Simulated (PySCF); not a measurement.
HCl₂Ge (SMILES [Cl][GeH][Cl]), doublet, geometry from GFN2-xTB; BLYP/6-31G, TDA (PySCF).

A correct input:

Input for PySCF:
```python
from pyscf import gto, scf, dft, tdscf

mol = gto.Mole()
mol.atom = '''
    Cl   -0.552553   -1.706372   -0.356326
    Ge    0.512318    0.002009    0.420049
    Cl   -0.523757    1.703936   -0.407760
    H     1.903101   -0.022888   -0.452117
'''
mol.basis = '6-31g'
mol.charge = 0
mol.spin = 1
mol.verbose = 3
mol.build()

mf = dft.UKS(mol)
mf.xc = 'blyp'
mf.kernel()
td = mf.TDA()
td.nstates = 5
td.kernel()
td.analyze()
```

It converges to -2997.65458 Eh.

Edit:
```diff
 td.nstates = 5
+td.analyze()
 td.kernel()
-td.analyze()
```

What does the program do after this edit?

td.analyze() was called ahead of td.kernel(). The run stops with an error: `TypeError: unsupported operand type(s) for *: 'NoneType' and 'float'`.

Edit:
```diff
 td = mf.TDA()
-td.nstates = 5
+td.nstate = 5
 td.kernel()
```

Predict the outcome of the edited job.

td.nstate is no attribute, so the default of three states ran. The run ends without an error and gives excitation energies of 2.32, 2.50, 2.78 eV, where the correct input gives 2.32, 2.50, 2.78, 3.50, 4.49 eV.

Edit:
```diff
 mf.kernel()
-td = mf.TDA()
+td = mf.TDDFT_TDA()
 td.nstates = 5
```

Predict the outcome of the edited job.

The class name is misspelt. The run stops with an error: `AttributeError: 'UKS' object has no attribute 'TDDFT_TDA'`.
